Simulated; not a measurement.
Reactions of Br₂H₂OSn (`[OH][SnH]([Br])[Br]`).

Isolated molecules relaxed with PBE0-D4/def2-TZVP; ΔE leaves out vibrations. CCSD(T)/CBS is the MP2 limit (def2-TZVPP, def2-QZVPP) plus CCSD(T) − MP2 in def2-TZVPP, frozen cores. This one scheme is used for every species, atoms too. No spin–orbit coupling; open shells (•) take unrestricted orbitals. Spin–orbit coupling would lower the free atoms: a little for O; clearly for Br; strongly for Sn. def2 core potentials past Kr. For Br, Sn outer-core shells are correlated without core-valence functions, so the limit isn't a true one: a few kJ/mol of doubt a bond, and 10 to 20 or more in all where bonds break to atoms. Scalar relativity is left out up to krypton. Each species was taken in one conformer, which may not be the lowest.

```
                                                               reaction  CCSD(T)/CBS(def2) (kJ/mol)
              `[OH][SnH]([Br])[Br]` + HBr → `[Br][SnH]([Br])[Br]` + H₂O                           ?
            `[OH][SnH]([Br])[Br]` + CH₃OH → `C[O][SnH]([OH])[Br]` + HBr                          78
               `[OH][SnH]([Br])[Br]` + H–F → `[F][SnH]([Br])[Br]` + H₂O                         -24
`[OH][SnH]([Br])[Br]` + `COC(=N)O` → `C[O][SnH]([OH])[Br]` + `N=C(O)Br`                         140
                           `[OH][SnH]([Br])[Br]` → HBr + `[OH][Sn][Br]`                           ?
`[OH][SnH]([Br])[Br]` + `CO[SiH2]N` → `[OH][SnH2][Br]` + `CO[SiH](N)Br`                           1
              `[OH][SnH]([Br])[Br]` + HCl → `[OH][SnH]([Cl])[Br]` + HBr                          16
                        `[OH][SnH]([Br])[Br]` → 2 Br• + 2 H• + O• + Sn•                           ?
             `[OH][SnH]([Br])[Br]` + CH₄ → `[CH3][SnH]([OH])[Br]` + HBr                         114
              `[OH][SnH]([Br])[Br]` + H₂O → `[OH][SnH]([OH])[Br]` + HBr                          80
```

(1) Fill in the missing values. (An estimate is asked.)

Largest T1 diagnostic: 0.015, for `[OH][Sn][Br]`.

Results:

(1) The program gave: `[OH][SnH]([Br])[Br]` + HBr → `[Br][SnH]([Br])[Br]` + H₂O: -78.0 kJ/mol; `[OH][SnH]([Br])[Br]` → HBr + `[OH][Sn][Br]`: +70.9 kJ/mol; `[OH][SnH]([Br])[Br]` → 2 Br• + 2 H• + O• + Sn•: +1690.3 kJ/mol.

Wall-clock times of runs on species here (2 to 11 atoms): PBE0-D4/def2-TZVPP single point (19 runs), 0.15 to 14 s each on 2 to 4 threads; CCSD(T)/def2-TZVPP single point (19 runs), 0.25 s to 6 min each on 2 to 4 threads, plus one NVIDIA H100 GPU for 4 of the runs; MP2/def2-QZVPP single point (12 runs), 4.8 to 52 s each on 2 to 4 threads, plus one NVIDIA H100 GPU for 3 of the runs; PBE0-D4/def2-TZVP vibrational analysis (16 runs), 0.8 s to 4.9 min each on 2 to 4 threads, plus one NVIDIA H100 GPU for one of the runs. They ran on various AMD EPYC, Arm Neoverse and Intel Xeon processors (where recorded). Some hosts and some GPUs were shared, and the program was a development build.
